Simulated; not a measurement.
Someone proposes this structure and relaxes it. MoH4, multiplicity 1.

```xyz
5

Mo     0.0124    -0.0076     0.0304
H      1.8329     0.0191    -0.0447
H     -0.0447     1.8636     0.0384
H     -1.7946     0.0409     0.0037
H     -0.0059    -1.9159    -0.0279
```
Charge 0, spin multiplicity 1.

Does this structure survive relaxation with r2SCANh/def2-TZVP with def2 ECPs, unrestricted as run, and what comes out?

After 11 energy evaluations the energy has fallen by 87.2 kcal/mol and the intended bonds are there, in a shape that is four-coordinate with largest angles of 115° and 115°. The end point (Cs): minimum.

Final distances Mo1–H2 1.673 Å, Mo1–H3 1.641 Å, Mo1–H4 1.641 Å, Mo1–H5 1.673 Å; angles at Mo1 58, 68, 68, 112, 115, 115°.

At this level the state lies 9.50 kcal/mol above the end found at multiplicity 3. With <S²> = 1.00, this M_S = 0 solution mixes singlet and triplet and is not a pure singlet. Spin–orbit coupling is left out, which matters for heavy atoms. Bonds are judged by distance (1.2 times the sum of covalent radii, 1.32 for bridging hydrogen, 1.5 where pieces are held stiffly; atoms across a flat four-ring of two O, N, S or halogen bridges, and doubly bridged s-block atoms, are not joined).
